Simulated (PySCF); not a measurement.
C4H9 (SMILES C[C+](C)C), charge +1, singlet, geometry from GFN2-xTB.

Input for PySCF:
```python
from pyscf import gto, scf, dft

mol = gto.Mole()
mol.atom = '''
    C    -0.39303445    1.37528354    0.22505520
    C    -0.00000000    0.00000000    0.00000000
    C     1.35975962   -0.41783344    0.27018461
    C    -0.96672517   -0.95745010   -0.49523981
    H     0.25720952    2.04590390   -0.34783633
    H    -0.18246562    1.65665671    1.26295861
    H    -1.43391399    1.58209568   -0.00908249
    H     1.79740100   -0.86304328   -0.63037733
    H     1.35772586   -1.25229047    0.98041762
    H     2.00243572    0.37766646    0.63783836
    H    -1.39509781   -0.59898984   -1.43797876
    H    -0.56852173   -1.95976214   -0.62875587
    H    -1.83477295   -0.98823703    0.17281619
'''
mol.basis = '6-31g**'
mol.charge = 1
mol.verbose = 4
mol.build()

mf = dft.RKS(mol)
mf.xc = 'b3lyp'
mf = mf.density_fit(auxbasis='def2-universal-jkfit')
mf.kernel()
```

**Question.** What is the computed nuclear repulsion energy (DF-B3LYP/6-31G** (PySCF))?

**Answer.** 128.0553 Eh

**Question.** Estimate the number of basis functions that DF-B3LYP/6-31G** returns for this input.

**Answer.** 101

**Question.** Predict the Mulliken (on the basis functions themselves) charges in atom order from DF-B3LYP/6-31G**.

**Answer.** C1 -0.40, C2 0.27, C3 -0.40, C4 -0.40, H5 0.23, H6 0.23, H7 0.19, H8 0.23, H9 0.23, H10 0.19, H11 0.23, H12 0.19, H13 0.23

**Question.** What total energy does DF-B3LYP/6-31G** give?

**Answer.** -157.5636 Eh
